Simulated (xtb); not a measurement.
xtb was given this input:
```
$ xtb mol.xyz --gfn 2 --chrg 1 --opt vtight --json

# file mol.xyz
4

C     -0.05712386    -0.02247766     0.01293465
Cl     1.48242091     0.02248469     0.06349560
H     -0.66863856     0.99497377    -0.00882269
H     -0.65044175    -0.88492449     0.00758979
```

Task: What is the computed HOMO-LUMO gap (GFN2-xTB in xtb)?

Result: 2.02 eV

Task: Estimate the total energy at the end of the optimisation that GFN2-xTB returns for this input.

Result: -7.1381 Eh
